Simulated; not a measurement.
Reactions of `[CH3][AlH][N]([SiH3])[SiH3]`.

Isolated molecules relaxed with PBE0-D4/def2-TZVP; ΔE leaves out vibrations. CCSD(T)/CBS is the MP2 limit (def2-TZVPP, def2-QZVPP) plus CCSD(T) − MP2 in def2-TZVPP, frozen cores. This one scheme is used for every species. DFT in def2-TZVPP. For V outer-core shells are correlated without core-valence functions, which leaves a few kJ/mol of doubt a bond. Scalar relativity is left out up to krypton. Each species was taken in one conformer, which may not be the lowest.

```json
{"reaction": "`[CH3][AlH][N]([SiH3])[SiH3]` + `NC(=O)S` → `[CH3][AlH][C](=O)S` + `NN([SiH3])[SiH3]`", "r2SCAN-D4 (kcal/mol)": "74.1"}
{"reaction": "`[CH3][AlH][N]([SiH3])[SiH3]` + H₂ → `[CH3][AlH2]` + `[SiH3]N[SiH3]`", "r2SCAN-D4 (kcal/mol)": "23.6"}
{"reaction": "`[CH3][AlH][N]([SiH3])[SiH3]` + `C#C` → `C#[C][AlH][CH3]` + `[SiH3]N[SiH3]`", "r2SCAN-D4 (kcal/mol)": "10.2"}
{"reaction": "`[CH3][AlH][N]([SiH3])[SiH3]` + `[NH]=[V]([F])([F])[F]` → `C[N]=[V]([F])([F])[F]` + `[AlH2][N]([SiH3])[SiH3]`", "r2SCAN-D4 (kcal/mol)": "8.6"}
{"reaction": "`[CH3][AlH][N]([SiH3])[SiH3]` + `CC(C)F` → `[AlH2][N]([SiH3])[SiH3]` + `CC(C)(C)F`", "r2SCAN-D4 (kcal/mol)": "7.8"}
```

Problem. Give the CCSD(T)/CBS values in the same order. (An estimate is asked.)

Solution. The program gave: 72.3, 23.1, 10.8, 8.0, 6.6 kcal/mol.

Largest T1 diagnostic: 0.029, for `[NH]=[V]([F])([F])[F]`, so its coupled-cluster energy is less sure.

Wall-clock times of runs on species here (2 to 15 atoms): PBE0-D4/def2-TZVPP single point (14 runs), 0.05 to 4.3 s each on 2 to 8 threads, plus one NVIDIA H100 GPU for one of the runs; PBE0-D4/def2-TZVP vibrational analysis (12 runs), 0.15 s to 2.8 min each on 2 to 8 threads. They ran on various AMD EPYC, Arm Neoverse and Intel Xeon processors (where recorded). Some hosts and some GPUs were shared with other jobs. The program was a development build.
